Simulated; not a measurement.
Reactions of CH4FNSi, SMILES `N=C(F)[SiH3]`.

Computed with an electronic-structure code on PBE0-D4/def2-TZVP structures; ΔE is electronic, products minus reactants. CBS: MP2 limit from def2 TZ/QZ plus the TZ coupled-cluster correction, frozen cores. This one scheme is used for every species, atoms too. Functionals use def2-TZVPP. B3LYP here is the variant with VWN-RPA as its local correlation; programs differ in this. No spin–orbit coupling; open shells (•) take unrestricted orbitals. Spin–orbit coupling would lower the free atoms: a little for C, F, Si. Elements past krypton have def2 core potentials. Bonds to Br, In, Sb, Zn are less sure, by a few kJ/mol each and by 10 to 20 or more in all where they break to atoms, as the def2 sets lack core-valence functions. Scalar relativity is left out up to krypton. One conformer a species, not always the lowest.

```json
{"reaction": "`N=C(F)[SiH3]` + `[BH2][Zn][F]` → `[F][Zn][BH][SiH3]` + `N=CF`", "MP2/CBS(def2) (kJ/mol)": "3", "B3LYP-D4 (kJ/mol)": "-1", "HF/CBS(def2) (kJ/mol)": "3", "CCSD/CBS(def2) (kJ/mol)": "-2", "CCSD(T)/CBS(def2) (kJ/mol)": "-2"}
{"reaction": "`N=C(F)[SiH3]` + `C=N` → `C=NC(=N)F` + SiH₄", "MP2/CBS(def2) (kJ/mol)": "9", "B3LYP-D4 (kJ/mol)": "2", "HF/CBS(def2) (kJ/mol)": "-5", "CCSD/CBS(def2) (kJ/mol)": "9", "CCSD(T)/CBS(def2) (kJ/mol)": "8"}
{"reaction": "`N=C(F)[SiH3]` + H₂ → `N=C[SiH3]` + H–F", "MP2/CBS(def2) (kJ/mol)": "-53", "B3LYP-D4 (kJ/mol)": "-36", "HF/CBS(def2) (kJ/mol)": "-53", "CCSD/CBS(def2) (kJ/mol)": "-56", "CCSD(T)/CBS(def2) (kJ/mol)": "-52"}
{"reaction": "`N=C(F)[SiH3]` + `[F][SbH][SiH3]` → `[F][Sb]([SiH3])[SiH3]` + `N=CF`", "MP2/CBS(def2) (kJ/mol)": "-51", "B3LYP-D4 (kJ/mol)": "-45", "HF/CBS(def2) (kJ/mol)": "-38", "CCSD/CBS(def2) (kJ/mol)": "-46", "CCSD(T)/CBS(def2) (kJ/mol)": "-47"}
{"reaction": "`N=C(F)[SiH3]` → `N=CF` + `[SiH2]`", "MP2/CBS(def2) (kJ/mol)": "244", "B3LYP-D4 (kJ/mol)": "223", "HF/CBS(def2) (kJ/mol)": "204", "CCSD/CBS(def2) (kJ/mol)": "221", "CCSD(T)/CBS(def2) (kJ/mol)": "226"}
{"reaction": "`N=C(F)[SiH3]` + `[OH][Al]([F])[F]` → `[F][Al]([F])[O][SiH3]` + `N=CF`", "MP2/CBS(def2) (kJ/mol)": "-119", "B3LYP-D4 (kJ/mol)": "-117", "HF/CBS(def2) (kJ/mol)": "-148", "CCSD/CBS(def2) (kJ/mol)": "-121", "CCSD(T)/CBS(def2) (kJ/mol)": "-116"}
{"reaction": "`N=C(F)[SiH3]` + `[OH][In]([SH])[Br]` → `[SiH3][O][In]([SH])[Br]` + `N=CF`", "MP2/CBS(def2) (kJ/mol)": "-115", "B3LYP-D4 (kJ/mol)": "-108", "HF/CBS(def2) (kJ/mol)": "-137", "CCSD/CBS(def2) (kJ/mol)": "-116", "CCSD(T)/CBS(def2) (kJ/mol)": "-112"}
{"reaction": "`N=C(F)[SiH3]` + `C=O` → `N=C(F)C=O` + SiH₄", "MP2/CBS(def2) (kJ/mol)": "-3", "B3LYP-D4 (kJ/mol)": "-8", "HF/CBS(def2) (kJ/mol)": "-10", "CCSD/CBS(def2) (kJ/mol)": "-3", "CCSD(T)/CBS(def2) (kJ/mol)": "-4"}
{"reaction": "`N=C(F)[SiH3]` + `N=CS` → `[SiH3]/N=C\\S` + `N=CF`", "MP2/CBS(def2) (kJ/mol)": "-53", "B3LYP-D4 (kJ/mol)": "-52", "HF/CBS(def2) (kJ/mol)": "-54", "CCSD/CBS(def2) (kJ/mol)": "-47", "CCSD(T)/CBS(def2) (kJ/mol)": "-47"}
{"reaction": "`N=C(F)[SiH3]` → C• + F• + 4 H• + N• + Si•", "MP2/CBS(def2) (kJ/mol)": "2832", "B3LYP-D4 (kJ/mol)": "2799", "HF/CBS(def2) (kJ/mol)": "1923", "CCSD/CBS(def2) (kJ/mol)": "2735", "CCSD(T)/CBS(def2) (kJ/mol)": "2786"}
```

Largest T1 diagnostic: 0.016, for `[F][Zn][BH][SiH3]`.

Wall times of runs on species here (2 to 10 atoms): PBE0-D4/def2-TZVPP single point (21 runs), 0.05 to 8.5 s each on 2 to 4 threads; B3LYP-D4/def2-TZVPP single point (21 runs), 0.1 to 12 s each on 2 to 4 threads; CCSD(T)/def2-TZVPP single point (19 runs), 0.1 to 96 s each on 2 to 4 threads, plus one NVIDIA H100 GPU for 4 of the runs; PBE0-D4/def2-TZVP relaxation (21 runs), 0.15 to 51 s each on 2 to 4 threads, plus one NVIDIA H100 GPU for 2 of the runs; PBE0-D4/def2-TZVP vibrational analysis (18 runs), 0.15 s to 6 min each on 2 to 4 threads. They ran on various AMD EPYC and Arm Neoverse processors (where recorded). Some hosts and some GPUs were shared with other jobs. The program was a development build.
